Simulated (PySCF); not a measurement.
PySCF input file for C₄H₄N, SMILES C1=C[N]C=C1, multiplicity 2, ωB97X/def2-TZVP. Geometry: B3LYP-D3(BJ)/def2-SVP. The isomer is the one that the SMILES or the coordinates give; other isomers of the formula were not compared.

```python
import numpy as np
from pyscf import gto, scf, dft, lo
from pyscf.data import radii
from pyscf.prop.polarizability import uks as pol

mol = gto.M(
    atom='''
    C    -0.00000000   -0.68291866    0.98567254
    C     0.00000000   -1.06518109   -0.42785925
    N    -0.00000000   -0.00000005   -1.24629004
    C    -0.00000000    1.06518105   -0.42785934
    C     0.00000000    0.68291873    0.98567248
    H    -0.00000000   -1.35998268    1.83867443
    H    -0.00000000   -2.08470565   -0.82353843
    H     0.00000000    2.08470559   -0.82353861
    H     0.00000000    1.35998284    1.83867431
    ''',
    basis='def2-TZVP',
    charge=0,
    spin=1,
    max_memory=1600,
    verbose=4,
)
mf = dft.UKS(mol, xc='wb97x').density_fit(auxbasis='def2-universal-jkfit')
mf.grids.level = 3
mf.conv_tol = 1e-10
mf.max_cycle = 100
mf.kernel()
fine, coarse = mf.grids, dft.Grids(mol).set(level=1).build(with_non0tab=True)
for _ in range(3):  # follow internal instabilities
    mf.grids = coarse
    mo, _, stable, _ = mf.stability(return_status=True, nroots=4)
    mf.grids = fine
    if stable:
        break
    mf.kernel(mf.make_rdm1(mo, mf.mo_occ))
mf.analyze()

dm = mf.make_rdm1()
dma, dmb = (dm[0], dm[1]) if dm.ndim == 3 else (dm / 2, dm / 2)
S, Zs, sl = mol.intor('int1e_ovlp'), mol.atom_charges(), mol.aoslice_by_atom()[:, 2:]
def atom_sum(d, blocks=sl):
    return np.array([d[p0:p1].sum() for p0, p1 in blocks])
pop = {'Mulliken': (atom_sum(np.diag(dma @ S)), atom_sum(np.diag(dmb @ S)))}
for name, c in (('lowdin', lo.orth_ao(mol, 'lowdin', pre_orth_ao=None)), ('meta_lowdin', lo.orth_ao(mol, 'meta_lowdin'))):
    c = S @ c
    pop[name] = (atom_sum(np.diag(c.T @ dma @ c)), atom_sum(np.diag(c.T @ dmb @ c)))

for name, (a, b) in pop.items():
    print(name, 'charges', (Zs - a - b).round(4), 'spin', (a - b).round(4))
PS, RS = (dma + dmb) @ S, (dma - dmb) @ S
mayer = np.array([[(PS[a:b, c:d] * PS[c:d, a:b].T + RS[a:b, c:d] * RS[c:d, a:b].T).sum() for c, d in sl] for a, b in sl])
c = S @ lo.orth_ao(mol, 'lowdin', pre_orth_ao=None)
wa, wb = c.T @ dma @ c, c.T @ dmb @ c
wiberg = np.array([[2 * (wa[a:b, e:f]**2 + wb[a:b, e:f]**2).sum() for e, f in sl] for a, b in sl])
for i in range(mol.natm):
    for j in range(i):
        if max(mayer[i, j], wiberg[i, j]) > 0.1:
            print(f'bond order {mol.atom_symbol(j)}{j + 1}-{mol.atom_symbol(i)}{i + 1}: Mayer {mayer[i, j]:.3f}, Wiberg (Lowdin) {wiberg[i, j]:.3f}')
# multipoles about the centre of nuclear charge
Zn = np.array([gto.charge(mol.atom_pure_symbol(i)) for i in range(mol.natm)])
O = Zn @ mol.atom_coords() / Zn.sum()
R = mol.atom_coords() - O
with mol.with_common_orig(O):
    r, rr = mol.intor('int1e_r'), mol.intor('int1e_rr').reshape(3, 3, mol.nao, mol.nao)
dip = (Zs @ R - np.einsum('xij,ij->x', r, dma + dmb)) * 2.541746473
q2 = np.einsum('a,ax,ay->xy', Zs, R, R) - np.einsum('xyij,ij->xy', rr, dma + dmb)
quad = (1.5 * q2 - 0.5 * np.trace(q2) * np.eye(3)) * 1.3450342
print('dipole / D', dip.round(4), 'traceless quadrupole (Buckingham) / D A', quad.round(4))
# charges fitted to the electrostatic potential on shells of 1.4 to 2.0 van der Waals radii
rv = radii.VDW[Zn]
leb = dft.LebedevGrid.MakeAngularGrid(50)[:, :3]
pts = np.vstack([p for s in (1.4, 1.6, 1.8, 2.0) for i in range(mol.natm) for p in [mol.atom_coord(i) + s * rv[i] * leb]
                 for p in [p[(np.linalg.norm(p[:, None] - mol.atom_coords(), axis=2) >= s * rv - 1e-6).all(1)]]])
A = 1 / np.linalg.norm(pts[:, None] - mol.atom_coords(), axis=2)
V = A @ Zs - np.hstack([np.einsum('gij,ij->g', mol.intor('int1e_grids', grids=p), dma + dmb) for p in np.array_split(pts, 40)])
n = mol.natm
esp = np.linalg.solve(np.block([[A.T @ A, np.ones((n, 1))], [np.ones((1, n)), np.zeros((1, 1))]]), np.r_[A.T @ V, mol.charge])[:n]
print('ESP charges', esp.round(4))
p = pol.Polarizability(mf)
p.max_cycle_cphf = 60
try:
    alpha = p.polarizability()
except RuntimeError as err:
    print('polarisability failed:', err)
```

It prints:

```
[...]
spin_pop of  3 C 4f+1      0.00006
spin_pop of  3 C 4f+2     -0.00005
spin_pop of  3 C 4f+3     -0.00002
spin_pop of  4 C 1s       -0.00000
spin_pop of  4 C 2s        0.00108
spin_pop of  4 C 3s       -0.00000
spin_pop of  4 C 4s        0.00000
spin_pop of  4 C 5s       -0.00000
spin_pop of  4 C 2px       0.09377
spin_pop of  4 C 2py      -0.00094
spin_pop of  4 C 2pz      -0.00751
spin_pop of  4 C 3px       0.00069
spin_pop of  4 C 3py       0.00005
spin_pop of  4 C 3pz       0.00002
spin_pop of  4 C 4px      -0.00001
spin_pop of  4 C 4py      -0.00000
spin_pop of  4 C 4pz      -0.00003
spin_pop of  4 C 3dxy     -0.00001
spin_pop of  4 C 3dyz      0.00002
spin_pop of  4 C 3dz^2    -0.00010
spin_pop of  4 C 3dxz      0.00030
spin_pop of  4 C 3dx2-y2   -0.00008
spin_pop of  4 C 4dxy      0.00001
spin_pop of  4 C 4dyz     -0.00000
spin_pop of  4 C 4dz^2     0.00000
spin_pop of  4 C 4dxz      0.00001
spin_pop of  4 C 4dx2-y2   -0.00000
spin_pop of  4 C 4f-3     -0.00001
spin_pop of  4 C 4f-2     -0.00001
spin_pop of  4 C 4f-1      0.00000
spin_pop of  4 C 4f+0     -0.00002
spin_pop of  4 C 4f+1     -0.00000
spin_pop of  4 C 4f+2     -0.00003
spin_pop of  4 C 4f+3      0.00004
spin_pop of  5 H 1s       -0.00379
spin_pop of  5 H 2s        0.00000
spin_pop of  5 H 3s        0.00001
spin_pop of  5 H 2px       0.00003
spin_pop of  5 H 2py      -0.00001
spin_pop of  5 H 2pz      -0.00000
spin_pop of  6 H 1s       -0.01800
spin_pop of  6 H 2s        0.00004
spin_pop of  6 H 3s        0.00007
spin_pop of  6 H 2px       0.00015
spin_pop of  6 H 2py      -0.00004
spin_pop of  6 H 2pz      -0.00000
spin_pop of  7 H 1s       -0.01800
spin_pop of  7 H 2s        0.00004
spin_pop of  7 H 3s        0.00007
spin_pop of  7 H 2px       0.00015
spin_pop of  7 H 2py      -0.00004
spin_pop of  7 H 2pz      -0.00000
spin_pop of  8 H 1s       -0.00379
spin_pop of  8 H 2s        0.00000
spin_pop of  8 H 3s        0.00001
spin_pop of  8 H 2px       0.00003
spin_pop of  8 H 2py      -0.00001
spin_pop of  8 H 2pz      -0.00000
 ** Mulliken Spin Density (per atom)  **
spin density of  0 C =      0.08724
spin density of  1 C =      0.51281
spin density of  2 N =     -0.15703
spin density of  3 C =      0.51281
spin density of  4 C =      0.08724
spin density of  5 H =     -0.00375
spin density of  6 H =     -0.01778
spin density of  7 H =     -0.01778
spin density of  8 H =     -0.00375
 ** Mulliken pop alpha/beta on meta-lowdin orthogonal AOs **
 ** Mulliken pop       alpha | beta **
pop of  0 C 1s        0.99996 | 0.99996
pop of  0 C 2s        0.49948 | 0.49840
pop of  0 C 3s        0.00170 | 0.00170
pop of  0 C 4s        0.00014 | 0.00013
pop of  0 C 5s        0.00003 | 0.00003
pop of  0 C 2px       0.55824 | 0.46446
pop of  0 C 2py       0.53065 | 0.53158
pop of  0 C 2pz       0.52329 | 0.53079
pop of  0 C 3px       0.00215 | 0.00146
pop of  0 C 3py       0.00235 | 0.00230
pop of  0 C 3pz       0.00208 | 0.00206
pop of  0 C 4px       0.00006 | 0.00007
pop of  0 C 4py       0.00034 | 0.00034
pop of  0 C 4pz       0.00027 | 0.00030
pop of  0 C 3dxy      0.00054 | 0.00055
pop of  0 C 3dyz      0.00042 | 0.00040
pop of  0 C 3dz^2     0.00099 | 0.00109
pop of  0 C 3dxz      0.00046 | 0.00016
pop of  0 C 3dx2-y2    0.00103 | 0.00112
pop of  0 C 4dxy      0.00005 | 0.00004
pop of  0 C 4dyz      0.00033 | 0.00033
pop of  0 C 4dz^2     0.00011 | 0.00011
pop of  0 C 4dxz      0.00002 | 0.00001
pop of  0 C 4dx2-y2    0.00008 | 0.00008
pop of  0 C 4f-3      0.00024 | 0.00025
pop of  0 C 4f-2      0.00003 | 0.00003
pop of  0 C 4f-1      0.00039 | 0.00039
pop of  0 C 4f+0      0.00011 | 0.00014
pop of  0 C 4f+1      0.00008 | 0.00008
pop of  0 C 4f+2      0.00023 | 0.00026
pop of  0 C 4f+3      0.00012 | 0.00008
pop of  1 C 1s        0.99995 | 0.99996
pop of  1 C 2s        0.51789 | 0.49398
pop of  1 C 3s        0.00260 | 0.00263
pop of  1 C 4s        0.00042 | 0.00039
pop of  1 C 5s        0.00006 | 0.00006
pop of  1 C 2px       0.66166 | 0.19536
pop of  1 C 2py       0.52844 | 0.51618
pop of  1 C 2pz       0.49583 | 0.48684
pop of  1 C 3px       0.00215 | 0.00022
pop of  1 C 3py       0.00274 | 0.00261
pop of  1 C 3pz       0.00459 | 0.00446
pop of  1 C 4px       0.00006 | 0.00000
pop of  1 C 4py       0.00043 | 0.00046
pop of  1 C 4pz       0.00022 | 0.00023
pop of  1 C 3dxy      0.00073 | 0.00113
pop of  1 C 3dyz      0.00093 | 0.00091
pop of  1 C 3dz^2     0.00120 | 0.00125
pop of  1 C 3dxz      0.00106 | 0.00084
pop of  1 C 3dx2-y2    0.00115 | 0.00172
pop of  1 C 4dxy      0.00006 | 0.00001
pop of  1 C 4dyz      0.00026 | 0.00027
pop of  1 C 4dz^2     0.00023 | 0.00023
pop of  1 C 4dxz      0.00001 | 0.00000
pop of  1 C 4dx2-y2    0.00007 | 0.00007
pop of  1 C 4f-3      0.00035 | 0.00048
pop of  1 C 4f-2      0.00001 | 0.00001
pop of  1 C 4f-1      0.00012 | 0.00010
pop of  1 C 4f+0      0.00024 | 0.00026
pop of  1 C 4f+1      0.00007 | 0.00001
pop of  1 C 4f+2      0.00026 | 0.00030
pop of  1 C 4f+3      0.00013 | 0.00015
pop of  2 N 1s        0.99997 | 0.99996
pop of  2 N 2s        0.70423 | 0.71000
pop of  2 N 3s        0.00565 | 0.00543
pop of  2 N 4s        0.00030 | 0.00032
pop of  2 N 5s        0.00001 | 0.00001
pop of  2 N 2px       0.54035 | 0.66688
pop of  2 N 2py       0.53494 | 0.55187
pop of  2 N 2pz       0.77975 | 0.78813
pop of  2 N 3px       0.00161 | 0.00171
pop of  2 N 3py       0.00286 | 0.00281
pop of  2 N 3pz       0.00444 | 0.00413
pop of  2 N 4px       0.00004 | 0.00002
pop of  2 N 4py       0.00009 | 0.00010
pop of  2 N 4pz       0.00024 | 0.00024
pop of  2 N 3dxy      0.00043 | 0.00000
pop of  2 N 3dyz      0.00239 | 0.00243
pop of  2 N 3dz^2     0.00164 | 0.00176
pop of  2 N 3dxz      0.00155 | 0.00176
pop of  2 N 3dx2-y2    0.00103 | 0.00102
pop of  2 N 4dxy      0.00002 | 0.00000
pop of  2 N 4dyz      0.00008 | 0.00008
pop of  2 N 4dz^2     0.00010 | 0.00011
pop of  2 N 4dxz      0.00002 | 0.00004
pop of  2 N 4dx2-y2    0.00018 | 0.00018
pop of  2 N 4f-3      0.00009 | 0.00010
pop of  2 N 4f-2      0.00000 | 0.00000
pop of  2 N 4f-1      0.00002 | 0.00002
pop of  2 N 4f+0      0.00005 | 0.00005
pop of  2 N 4f+1      0.00002 | 0.00002
pop of  2 N 4f+2      0.00038 | 0.00037
pop of  2 N 4f+3      0.00010 | 0.00008
pop of  3 C 1s        0.99995 | 0.99996
pop of  3 C 2s        0.51789 | 0.49398
pop of  3 C 3s        0.00260 | 0.00263
pop of  3 C 4s        0.00042 | 0.00039
pop of  3 C 5s        0.00006 | 0.00006
pop of  3 C 2px       0.66166 | 0.19536
pop of  3 C 2py       0.52844 | 0.51618
pop of  3 C 2pz       0.49583 | 0.48684
pop of  3 C 3px       0.00215 | 0.00022
pop of  3 C 3py       0.00274 | 0.00261
pop of  3 C 3pz       0.00459 | 0.00446
pop of  3 C 4px       0.00006 | 0.00000
pop of  3 C 4py       0.00043 | 0.00046
pop of  3 C 4pz       0.00022 | 0.00023
pop of  3 C 3dxy      0.00073 | 0.00113
pop of  3 C 3dyz      0.00093 | 0.00091
pop of  3 C 3dz^2     0.00120 | 0.00125
pop of  3 C 3dxz      0.00106 | 0.00084
pop of  3 C 3dx2-y2    0.00115 | 0.00172
pop of  3 C 4dxy      0.00006 | 0.00001
pop of  3 C 4dyz      0.00026 | 0.00027
pop of  3 C 4dz^2     0.00023 | 0.00023
pop of  3 C 4dxz      0.00001 | 0.00000
pop of  3 C 4dx2-y2    0.00007 | 0.00007
pop of  3 C 4f-3      0.00035 | 0.00048
pop of  3 C 4f-2      0.00001 | 0.00001
pop of  3 C 4f-1      0.00012 | 0.00010
pop of  3 C 4f+0      0.00024 | 0.00026
pop of  3 C 4f+1      0.00007 | 0.00001
pop of  3 C 4f+2      0.00026 | 0.00030
pop of  3 C 4f+3      0.00013 | 0.00015
pop of  4 C 1s        0.99996 | 0.99996
pop of  4 C 2s        0.49948 | 0.49840
pop of  4 C 3s        0.00170 | 0.00170
pop of  4 C 4s        0.00014 | 0.00013
pop of  4 C 5s        0.00003 | 0.00003
pop of  4 C 2px       0.55824 | 0.46446
pop of  4 C 2py       0.53065 | 0.53158
pop of  4 C 2pz       0.52329 | 0.53079
pop of  4 C 3px       0.00215 | 0.00146
pop of  4 C 3py       0.00235 | 0.00230
pop of  4 C 3pz       0.00208 | 0.00206
pop of  4 C 4px       0.00006 | 0.00007
pop of  4 C 4py       0.00034 | 0.00034
pop of  4 C 4pz       0.00027 | 0.00030
pop of  4 C 3dxy      0.00054 | 0.00055
pop of  4 C 3dyz      0.00042 | 0.00040
pop of  4 C 3dz^2     0.00099 | 0.00109
pop of  4 C 3dxz      0.00046 | 0.00016
pop of  4 C 3dx2-y2    0.00103 | 0.00112
pop of  4 C 4dxy      0.00005 | 0.00004
pop of  4 C 4dyz      0.00033 | 0.00033
pop of  4 C 4dz^2     0.00011 | 0.00011
pop of  4 C 4dxz      0.00002 | 0.00001
pop of  4 C 4dx2-y2    0.00008 | 0.00008
pop of  4 C 4f-3      0.00024 | 0.00025
pop of  4 C 4f-2      0.00003 | 0.00003
pop of  4 C 4f-1      0.00039 | 0.00039
pop of  4 C 4f+0      0.00011 | 0.00014
pop of  4 C 4f+1      0.00008 | 0.00008
pop of  4 C 4f+2      0.00023 | 0.00026
pop of  4 C 4f+3      0.00012 | 0.00008
pop of  5 H 1s        0.42844 | 0.43223
pop of  5 H 2s        0.00268 | 0.00268
pop of  5 H 3s        0.00134 | 0.00133
pop of  5 H 2px       0.00009 | 0.00006
pop of  5 H 2py       0.00017 | 0.00017
pop of  5 H 2pz       0.00029 | 0.00029
pop of  6 H 1s        0.42032 | 0.43832
pop of  6 H 2s        0.00332 | 0.00328
pop of  6 H 3s        0.00150 | 0.00143
pop of  6 H 2px       0.00015 | 0.00000
pop of  6 H 2py       0.00040 | 0.00044
pop of  6 H 2pz       0.00015 | 0.00015
pop of  7 H 1s        0.42032 | 0.43832
pop of  7 H 2s        0.00332 | 0.00328
pop of  7 H 3s        0.00150 | 0.00143
pop of  7 H 2px       0.00015 | 0.00000
pop of  7 H 2py       0.00040 | 0.00044
pop of  7 H 2pz       0.00015 | 0.00015
pop of  8 H 1s        0.42844 | 0.43223
pop of  8 H 2s        0.00268 | 0.00268
pop of  8 H 3s        0.00134 | 0.00133
pop of  8 H 2px       0.00009 | 0.00006
pop of  8 H 2py       0.00017 | 0.00017
pop of  8 H 2pz       0.00029 | 0.00029
In total            18.00000 | 17.00000
 [note: PySCF takes these on meta-Lowdin orbitals]
 ** Mulliken atomic charges   ( Nelec_alpha | Nelec_beta ) **
charge of  0C =     -0.16463  (     3.12593      3.03870 )
charge of  1C =      0.06495  (     3.22393      2.71112 )
charge of  2N =     -0.32221  (     3.58259      3.73962 )
charge of  3C =      0.06495  (     3.22393      2.71112 )
charge of  4C =     -0.16463  (     3.12593      3.03870 )
charge of  5H =      0.13025  (     0.43300      0.43675 )
charge of  6H =      0.13053  (     0.42584      0.44362 )
charge of  7H =      0.13053  (     0.42584      0.44362 )
charge of  8H =      0.13025  (     0.43300      0.43675 )
Dipole moment(X, Y, Z, Debye):  0.00000,  0.00000,  2.09803
Mulliken charges [-0.16    0.025  -0.3354  0.025  -0.16    0.1498  0.1529  0.1529  0.1498] spin [ 0.0881  0.5067 -0.1644  0.5067  0.0881 -0.0036 -0.0089 -0.0089 -0.0036]
lowdin charges [-0.1638 -0.1396  0.0616 -0.1396 -0.1638  0.139   0.1336  0.1336  0.139 ] spin [ 0.1179  0.4182 -0.0699  0.4182  0.1179 -0.0005 -0.0007 -0.0007 -0.0005]
meta_lowdin charges [-0.1646  0.065  -0.3222  0.065  -0.1646  0.1303  0.1305  0.1305  0.1303] spin [ 0.0872  0.5128 -0.157   0.5128  0.0872 -0.0038 -0.0178 -0.0178 -0.0038]
bond order C1-C2: Mayer 1.154, Wiberg (Lowdin) 1.344
bond order C1-N3: Mayer 0.027, Wiberg (Lowdin) 0.213
bond order C2-N3: Mayer 1.471, Wiberg (Lowdin) 1.776
bond order C1-C4: Mayer 0.039, Wiberg (Lowdin) 0.321
bond order C2-C4: Mayer 0.087, Wiberg (Lowdin) 0.436
bond order N3-C4: Mayer 1.471, Wiberg (Lowdin) 1.776
bond order C1-C5: Mayer 1.725, Wiberg (Lowdin) 1.830
bond order C2-C5: Mayer 0.039, Wiberg (Lowdin) 0.321
bond order N3-C5: Mayer 0.027, Wiberg (Lowdin) 0.213
bond order C4-C5: Mayer 1.154, Wiberg (Lowdin) 1.344
bond order C1-H6: Mayer 0.951, Wiberg (Lowdin) 0.859
bond order C2-H7: Mayer 0.964, Wiberg (Lowdin) 0.879
bond order C4-H8: Mayer 0.964, Wiberg (Lowdin) 0.879
bond order C5-H9: Mayer 0.951, Wiberg (Lowdin) 0.859
dipole / D [0.    0.    2.098] traceless quadrupole (Buckingham) / D A [[-4.0826 -0.     -0.    ]
 [-0.      8.7846 -0.    ]
 [-0.     -0.     -4.702 ]]
ESP charges [-0.3122  0.3699 -0.6285  0.3699 -0.3122  0.1866  0.07    0.07    0.1866]
Isotropic polarizability 47.719308948
Polarizability anisotropy 27.0509411301
```

The run converged.

Cost: about 3 core-minutes (a rough figure).
